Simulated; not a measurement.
Reactions of `CNB(F)[SiH2]Cl`.

Isolated molecules relaxed with PBE0-D4/def2-TZVP; ΔE leaves out vibrations. CBS: MP2 limit from def2 TZ/QZ plus the TZ coupled-cluster correction, frozen cores. This one scheme is used for every species. Functionals use def2-TZVPP. Triplets are unrestricted, without spin–orbit coupling. For Br outer-core shells are correlated without core-valence functions, which leaves a few kJ/mol of doubt a bond. Scalar relativity is left out up to krypton. One conformer a species, not always the lowest.

| reaction | PBE-D4 (kJ/mol) | B2PLYP (kJ/mol) | HF/CBS(def2) (kJ/mol) | ωB97X-V (kJ/mol) |
| --- | --- | --- | --- | --- |
| `CNB(F)[SiH2]Cl` + `O[SiH3]` → `FB[SiH2]Cl` + `CN[SiH2]O` | 99 | 94 | 84 | 92 |
| `CNB(F)[SiH2]Cl` + `[Br][AlH][Br]` → `[CH3][Al]([Br])[Br]` + `NB(F)[SiH2]Cl` | -80 | -81 | -73 | -77 |
| `CNB(F)[SiH2]Cl` → `[CH2]` (triplet) + `NB(F)[SiH2]Cl` | 415 | 398 | 261 | 418 |
| `CNB(F)[SiH2]Cl` + `CNC(C)C` → `CC(C)N(C)[SiH2]Cl` + `CNBF` | -65 | -79 | -83 | -77 |
| `CNB(F)[SiH2]Cl` + `[AlH2][SH]` → `[AlH2][SiH2]Cl` + `CNB(F)S` | 53 | 59 | 54 | 56 |
| `CNB(F)[SiH2]Cl` → `CNBF` + `[SiH]Cl` | 187 | 172 | 159 | 195 |
| `CNB(F)[SiH2]Cl` + `CN([SiH3])[SiH2]Cl` → `CN([SiH2]Cl)[SiH2]Cl` + `CNB(F)[SiH3]` | -7 | -4 | -2 | -5 |
| `CNB(F)[SiH2]Cl` + `CBS` → `CB[SiH2]Cl` + `CNB(F)S` | 57 | 53 | 39 | 50 |
| `CNB(F)[SiH2]Cl` + H–F → `CNBF` + `F[SiH2]Cl` | -131 | -162 | -189 | -152 |
| `CNB(F)[SiH2]Cl` + `C[SiH](N)S` → `NB(F)[SiH2]Cl` + `CN[SiH](C)S` | 11 | 12 | 12 | 11 |

(1) Give the CCSD(T)/CBS values in the same order. (Best estimate.)

Largest T1 diagnostic: 0.013, for `[SiH]Cl`.

## Answers

(1) The program gave: 92, -81, 407, -80, 60, 184, -5, 53, -149, 13 kJ/mol.

Wall-clock times of runs on species here (2 to 19 atoms): PBE-D4/def2-TZVPP single point (24 runs), 0.2 to 3.9 s each on 2 to 4 threads, plus one NVIDIA H100 GPU for 3 of the runs; PBE0-D4/def2-TZVP vibrational analysis (17 runs), 1.2 s to 4.4 min each on 2 to 4 threads. They ran on various AMD EPYC, Arm Neoverse and Intel Xeon processors (where recorded). Some hosts and some GPUs were shared, so the times are rough. The program was a development build.
